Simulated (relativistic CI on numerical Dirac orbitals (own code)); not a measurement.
**Radial parameters of Es LXXIX**

Method of calculation: Dirac-Coulomb-Breit CI, KLI orbitals optimised for each configuration, model QED, unscaled Slater integrals (own radial code, finite nucleus).

Slater integrals F^k, G^k are unscaled and averaged over j, outside the closed core [Ne]; ζ comes from projecting the Hamiltonian with its Breit term on Σ l·s of the shell.

- 3s2 3p6 3d3: F^2(3d,3d) = 872170, F^4(3d,3d) = 563810, ζ(3d) = 934830 cm⁻¹; <r>(3d) = 0.1172, <r^2>(3d) = 0.0159 (bohr units).
- 3s2 3p5 3d4: ζ(3p) = 7.7703e+06, F^2(3d,3d) = 871500, F^4(3d,3d) = 563360, F^2(3p,3d) = 755910, G^1(3p,3d) = 799370, G^3(3p,3d) = 533380, ζ(3d) = 930120 cm⁻¹; <r>(3p) = 0.1286, <r^2>(3p) = 0.01935, <r>(3d) = 0.1173, <r^2>(3d) = 0.01593 (bohr units).
- 3s 3p6 3d4: F^2(3d,3d) = 871380, F^4(3d,3d) = 563280, G^2(3s,3d) = 656480, ζ(3d) = 933520 cm⁻¹; <r>(3s) = 0.126, <r^2>(3s) = 0.0183, <r>(3d) = 0.1173, <r^2>(3d) = 0.01593 (bohr units).

(1) Give the Racah parameters of the d shell in 3s2 3p6 3d3.

Averages of the first 10 configurations, taken without configuration mixing, which lowers the lowest level and can move excited configurations by several eV; other configurations of the list can lie among them:

```
   Configuration  Parity  States  Average energy above the lowest level (eV)
     3s2 3p6 3d3    even     120                                       527.3
     3s2 3p5 3d4     odd    1260                                      1625.3
      3s 3p6 3d4    even     420                                      2955.4
  3s2 3p6 3d2 4s    even      90                                      4312.4
  3s2 3p6 3d2 4p     odd     270                                      4826.2
  3s2 3p6 3d2 4d    even     450                                      5266.2
  3s2 3p5 3d3 4s     odd    1440                                      5396.7
  3s2 3p6 3d2 4f     odd     630                                      5505.0
  3s2 3p5 3d3 4p    even    4320                                      5911.0
3s2 3p6 3d 4s 4p     odd     120                                      8657.1
```

Answers

(1) B = F²/49 − 5F⁴/441 = 11407 cm⁻¹ and C = 35F⁴/441 = 44747 cm⁻¹.

The run behind this took 1.1 s of wall time on one thread of Intel Xeon 6975P-C (Granite Rapids). The host was shared with other jobs.
